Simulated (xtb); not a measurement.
HNP (SMILES N#[PH+]), charge +1, singlet, at a GFN2-xTB geometry. Base run: xtb with GFN2-xTB.

Geometry (Å):
```xyz
3

N      0.0000     0.0000    -1.0706
P      0.0000     0.0000     0.3804
H      0.0000     0.0000     1.7876
```
Charge +1, spin multiplicity 1.
All else is at xtb's defaults.
Base energy -5.37629 Eh.

Each row names what was changed in the base input (with any setting that the change needs).

```json
[
 {"change": "base", "ΔE vs base (kcal/mol)": "0.000", "SCF cycles": "12"},
 {"change": "charge = 1; multiplicity = 5", "ΔE vs base (kcal/mol)": "222.9", "SCF cycles": "17"},
 {"change": "charge = 3; multiplicity = 1", "ΔE vs base (kcal/mol)": "1250.3", "SCF cycles": "48"},
 {"change": "charge = 0; multiplicity = 2", "ΔE vs base (kcal/mol)": "-262.1", "SCF cycles": "12"},
 {"change": "charge = 2; multiplicity = 4", "ΔE vs base (kcal/mol)": "650.1", "SCF cycles": "19"},
 {"change": "charge = 2; multiplicity = 2", "ΔE vs base (kcal/mol)": "527.2", "SCF cycles": "17"},
 {"change": "charge = 1; multiplicity = 3", "ΔE vs base (kcal/mol)": "100.4", "SCF cycles": "17"}
]
```

All states are at the same geometry, so the differences are vertical. In GFN-xTB differences between charges lack an empirical shift and aren't ionisation energies, and spin states lack spin polarisation.
